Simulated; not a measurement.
Reactions of CH3GeNS (`N#[C][GeH2][SH]`).

Program: an electronic-structure code. Geometries: PBE0-D4/def2-TZVP. ΔE: electronic, gas phase. CCSD(T)/CBS is the MP2 limit (def2-TZVPP, def2-QZVPP) plus CCSD(T) − MP2 in def2-TZVPP, frozen cores. This one scheme is used for every species. Functionals use def2-TZVPP. For Ge outer-core shells are correlated without core-valence functions, which leaves a few kJ/mol of doubt a bond. Scalar relativity is left out up to krypton. Each species was taken in one conformer, which may not be the lowest.

```
                                            reaction  revPBE-D4 (eV)  r2SCAN-D4 (eV)  PBE0-D4 (eV)  CCSD/CBS(def2) (eV)  CCSD(T)/CBS(def2) (eV)
`N#[C][GeH2][SH]` + `C#N` → `N#[C][GeH2][C]#N` + H₂S            0.39            0.39          0.39                 0.34                    0.35
  `N#[C][GeH2][SH]` + HCl → `[SH][GeH2][Cl]` + `C#N`           -0.57           -0.60         -0.58                -0.56                   -0.55
  `N#[C][GeH2][SH]` + CH₄ → `[CH3][GeH2][C]#N` + H₂S            0.59            0.59          0.58                 0.51                    0.52
        `N#[C][GeH2][SH]` + H₂ → `N#[C][GeH3]` + H₂S            0.31            0.26          0.24                 0.17                    0.22
 `N#[C][GeH2][SH]` + CH₃OH → `C[O][GeH2][C]#N` + H₂S            0.29            0.24          0.32                 0.22                    0.22
  `N#[C][GeH2][SH]` + H₂O → `[OH][GeH2][SH]` + `C#N`           -0.11           -0.16         -0.09                -0.10                   -0.09
```

Largest T1 diagnostic: 0.014, for `C#N`.

Wall-clock times of runs on species here (2 to 10 atoms): revPBE-D4/def2-TZVPP single point (14 runs), 0.1 to 2.6 s each; r2SCAN-D4/def2-TZVPP single point (14 runs), 0.2 to 6.5 s each; PBE0-D4/def2-TZVP relaxation (14 runs), 0.15 to 24 s each; PBE0-D4/def2-TZVP vibrational analysis (14 runs), 0.15 s to 4.5 min each. They ran on 2 to 4 threads of various Arm Neoverse and Intel Xeon processors (where recorded). Some hosts were shared, and the program was a development build.
